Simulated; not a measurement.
One change: `C[SiH](F)Cl` becomes `C[SiH2][SiH](C)F`.

PBE0-D4/def2-TZVP geometries, multiplicity 1. Each molecule was computed in one conformer, which needn't be the lowest.

```csv
property,`C[SiH](F)Cl`
HOMO energy (PBE0/def2-TZVPP) / eV,-8.97
HOMO–LUMO gap (PBE0/def2-TZVPP) / eV,9.67
LUMO energy (ωB97M-V/def2-TZVPP) / eV,2.46
LUMO energy (B3LYP/def2-TZVPP) / eV,0.48
"ideal-gas entropy at 298 K and 1 bar (rigid rotor, harmonic PBE0-D4/def2-TZVP) / J/(mol·K)",318
size of the dipole moment (PBE/def2-TZVPP) / D,2.01
```

Q: Give the same properties after the change, and the shifts. (An estimate is asked.)

A: The calculation gave: 
```tsv
property	`C[SiH2][SiH](C)F`	shift
HOMO energy (PBE0/def2-TZVPP) / eV	-7.74	1.23
HOMO–LUMO gap (PBE0/def2-TZVPP) / eV	7.63	-2.04
LUMO energy (ωB97M-V/def2-TZVPP) / eV	1.56	-0.90
LUMO energy (B3LYP/def2-TZVPP) / eV	-0.30	-0.78
ideal-gas entropy at 298 K and 1 bar (rigid rotor, harmonic PBE0-D4/def2-TZVP) / J/(mol·K)	389	71
size of the dipole moment (PBE/def2-TZVPP) / D	1.06	-0.95
```

With PBE0 the HOMO rises by 1.23 eV and the LUMO falls by 0.82 eV, so the gap narrows by about 2.05 eV. PBE moves the HOMO by 1.02 eV and ωB97M-V by 1.41 eV. The zero-point energy changes by 136.7 kJ/mol with +18 modes. Dipoles are sizes alone; their direction can turn. Modes under 60 cm⁻¹, often nearly free rotors, make the harmonic entropy too high.

B3LYP here is the variant with VWN-RPA as its local correlation; programs differ in this.

Positive LUMOs are unbound, so they and the gaps depend on the basis.

Wall times of runs on species here (8 to 14 atoms): PBE0-D4/def2-TZVPP single point (2 runs), 1.9 to 2.4 s each; B97M-V/def2-TZVPP single point (2 runs), 4.7 to 8 s each; wB97M-V/def2-TZVPP single point (2 runs), 6.5 to 9.5 s each; PBE0-D4/def2-TZVP relaxation (2 runs), 13 to 16 s each; PBE0-D4/def2-TZVP vibrational analysis (2 runs), 1.7 to 1.8 min each. They ran on 2 to 4 threads of AMD EPYC 9R45 (where recorded). Some hosts were shared with other jobs. The program was a development build.
